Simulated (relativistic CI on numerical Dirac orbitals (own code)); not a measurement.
Bk⁷⁹⁺: q coefficients and field-shift factors

Calculated at this level of theory: Dirac-Coulomb-Breit CI, KLI orbitals optimised for each configuration, derivatives by finite differences, unscaled Slater integrals, QED left out (own radial code, finite nucleus).

CI space (outside the closed core [Ne]): 3s2.3p6, 3s2.3p5.3d, 3s.3p6.3d, 3p6.3d2, 3p5.3d3. Double excitations out of closed p, d and f shells are left out; levels of such configurations are missing from the list, as are those of other unlisted configurations, and high levels can miss mixing partners.

With x = (α/α₀)² − 1 an excitation energy changes as ω = ω₀ + qx; K = 2q/ω₀ is the relative enhancement. Terms are leading LS components, so labels can repeat. The field-shift factor is F = δν/δ⟨r²⟩ for the transition from the lowest level.

Lowest level 3s2.3p6 1S_0.

| Level | ω₀ (cm⁻¹) | q (cm⁻¹) | F (GHz/fm²) |
| --- | --- | --- | --- |
| 3s2.3p5.3d 3P°_0 | 2757696 | 297200 | 166 |
| 3s2.3p5.3d 3P°_1 | 2901490 | 308100 | 170 |
| 3s2.3p5.3d 3F°_3 | 2919233 | 275800 | 167 |
| 3s2.3p5.3d 3D°_2 | 2974079 | 291500 | 169 |
| 3s2.3p5.3d 3F°_4 | 5043628 | 2.568e+06 | 384 |
| 3s2.3p5.3d 1D°_2 | 5112556 | 2.584e+06 | 384 |
| 3s2.3p5.3d 3D°_3 | 5236786 | 2.586e+06 | 388 |
| 3s2.3p5.3d 1P°_1 | 5573690 | 2.617e+06 | 373 |
| 3s2.3p5.3d 3F°_2 | 13594506 | 1.603e+07 | -10100 |
| 3s2.3p5.3d 3D°_1 | 14028421 | 1.613e+07 | -10100 |
| 3s2.3p5.3d 3P°_2 | 15826805 | 1.836e+07 | -9840 |
| 3s2.3p5.3d 3F°_3 | 15882518 | 1.835e+07 | -9850 |
| 3s.3p6.3d 3D_1 | 16474351 | 1.703e+07 | -76700 |

At this charge energies of transitions that change n are usually good to better than 1 %, and those within a shell (Δn = 0) to a few per cent.

(1) Which transition from the lowest level has the largest |K|?

## Answers

(1) 3s2.3p5.3d 3F°_2 at 13594506 cm⁻¹, K = 2.36.
